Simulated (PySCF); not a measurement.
NMR data simulated for an unnamed compound:

¹H NMR (300 MHz, computed): δ 3.54 (s, 9H), 1.20 (m, 1H), 1.17 (m, 6H).

¹³C{¹H} NMR (computed): δ 25.3 (CH3), 20.3 (CH).

PySCF calculation with structure optimised with GFN2-xTB and NMR shieldings at PBE0/pcSseg-1/GIAO; non-relativistic Hamiltonian, no solvent model, single conformer, rapidly exchanging positions averaged.

δ = σ(ref) − σ, references computed at the same level: ¹H and ¹³C against TMS.

Which of these does the molecule contain: an ester, a Si–H bond, a (CH3)2CH unit, an aldehyde, a Si–CH3 group?

Answers


- An ester: no.
- A Si–H bond: yes (δH 3.54 (s)).
- A (CH3)2CH unit: yes (δC 25.3, 20.3; δH 1.17 (m), 1.20 (m)).
- An aldehyde: no.
- A Si–CH3 group: no.

The data belong to `InChI=1S/C3H16Si4/c1-3(2)7(4,5)6/h3H,1-2,4-6H3`; they needn't prove each group on their own.

Carbon signals by region: 2 below 50 ppm.

Shifts are as computed. Against solution values, carbons near 30 ppm lie about +3 ppm off and those near 130 ppm about +5 ppm. Of 1211 compounds with measured shifts, 218 miss one by over three times the rms of a fit or turn the order of signals round; such compounds aren't used in these exercises. Multiplicities follow the n + 1 count of equivalent neighbours, as no J values were calculated; m marks all less simple cases, F and P coupling included.

The PBE0/pcSseg-1 NMR shielding run behind this (23 atoms in its input) took 46 s of wall time on one thread of Arm Neoverse V2, with a peak memory of 0.96 GiB. The host was shared with other jobs.
